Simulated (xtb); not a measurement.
xtb input:

```bash
xtb mol.xyz --gfn 2 --sp --chrg -1 --uhf 0
```
mol.xyz:
```
1

Li     0.00000000     0.00000000     0.00000000
```

### Question
Which total energy does the run end on?

### Answer
-0.28110 Eh (GFN2-xTB).
